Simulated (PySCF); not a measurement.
Here is a job for PySCF.
```python
from pyscf import gto, scf, mp

mol = gto.Mole()
mol.atom = '''
    C     1.21347580   -0.33489211   -0.00053948
    C    -0.01511352    0.57959694   -0.00065065
    N    -1.29044637   -0.11469946    0.00111158
    H     2.12582993    0.25587901   -0.00190763
    H     1.21478843   -0.97056086    0.88382899
    H     1.21344556   -0.97257980   -0.88345425
    H     0.00625613    1.22117055   -0.88594093
    H     0.00760037    1.22319154    0.88313798
    H    -1.36186295   -0.71028181    0.82013011
    H    -1.36310650   -0.71215141   -0.81643455
'''
mol.basis = 'cc-pvdz'
mol.verbose = 4
mol.cart = True
mol.build()

mf = scf.RHF(mol)
mf.kernel()

pt = mp.MP2(mf)
pt.kernel()
print('E(MP2) = %.10f' % pt.e_tot)
```

Estimate the SCF-reference HOMO-LUMO gap that MP2/cc-pVDZ (PySCF) returns for this input.

15.21 eV

Predict the SCF-reference Mulliken (on the basis functions themselves) charges in atom order from MP2/cc-pVDZ.

C1 -0.06, C2 0.05, N3 -0.29, H4 0.02, H5 0.02, H6 0.02, H7 0.03, H8 0.03, H9 0.09, H10 0.09

Predict the SCF-reference dipole moment from MP2/cc-pVDZ.

1.29 D

Predict the total energy from MP2/cc-pVDZ.

-134.7477 Eh

Estimate the number of basis functions that MP2/cc-pVDZ returns for this input.

80
